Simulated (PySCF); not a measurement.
An unknown gives this computed stick spectrum. The calculation used TDDFT B3LYP/def2-SVPD, vertical, gas phase, core orbitals frozen in the response (PySCF). Geometries: GFN2-xTB, one conformer each.

```json
{"state": "S1", "E (eV)": "6.84", "f": "0.020"}
{"state": "S2", "E (eV)": "7.39", "f": "0.015"}
{"state": "S3", "E (eV)": "7.54", "f": "0.0061"}
{"state": "S4", "E (eV)": "7.95", "f": "0.0065"}
{"state": "S5", "E (eV)": "8.04", "f": "0.027"}
{"state": "S6", "E (eV)": "8.34", "f": "0.012"}
{"state": "S7", "E (eV)": "8.43", "f": "0.0005"}
{"state": "S8", "E (eV)": "8.55", "f": "0.011"}
```

Orbital energies (eV): HOMO-3 -9.44, HOMO-2 -9.19, HOMO-1 -8.91, HOMO -7.44, LUMO 0.38, LUMO+1 0.69, LUMO+2 0.96.

Problem. Which structure fits?
A. `COCC[C@H](F)CF`
B. `C(C1CC1)(C1CC1)=O`
C. `C=CCOC(F)(F)CF`
D. `C/C=C/OC(F)(F)CF`

Solution. A. Its S1 lies at 6.84 eV; the nearest of the others has S1 at 6.53 eV. S1 is HOMO→LUMO (93%). Löwdin shares by element: HOMO oxygen 60%, carbon 19% or more, hydrogen 5% or more (atoms not listed hold the other 16%); LUMO carbon 37% or more, oxygen 6% (atoms not listed hold the other 57%). At the same level the other candidates give, for their lowest levels:
- `O=C(C1CC1)C1CC1`: 4.53 eV (f 0.000); 6.64 eV (f 0.018); 6.66 eV (f 0.001); 6.83 eV (f 0.342); 6.87 eV (f 0.032); T1 4.07 eV; HOMO -6.99, LUMO -0.77 eV
- `C=CCOC(F)(F)CF`: 7.23 eV (f 0.207); 7.42 eV (f 0.050); 7.85 eV (f 0.083); 7.93 eV (f 0.083); 7.99 eV (f 0.091); T1 4.53 eV; HOMO -7.92, LUMO -0.55 eV
- `C/C=C/OC(F)(F)CF`: 6.53 eV (f 0.006); 6.78 eV (f 0.023); 6.83 eV (f 0.219); 7.11 eV (f 0.007); 7.68 eV (f 0.023); T1 4.41 eV; HOMO -7.14, LUMO -0.13 eV

Conformer computed: `[CH3:1][O:2][CH2:3][CH2:4][C@H:5]([F:6])[CH2:7][F:8]`: C1–O2–C3–C4 177°, O2–C3–C4–C5 -66°, C3–C4–C5–F6 -68°, C4–C5–C7–F8 41°.
Triplets come from the Tamm–Dancoff approximation.

Without π bonds the low states are Rydberg-like; a valence basis with one diffuse set may place them up to an eV too high.

Time and hardware: 4 timed runs behind this (TDDFT B3LYP/def2-SVPD; inputs of 16 to 18 atoms) took 41 s to 1.9 min of wall time each, on one thread of Arm Neoverse N1 (where recorded). Some hosts were shared, so the times are rough.
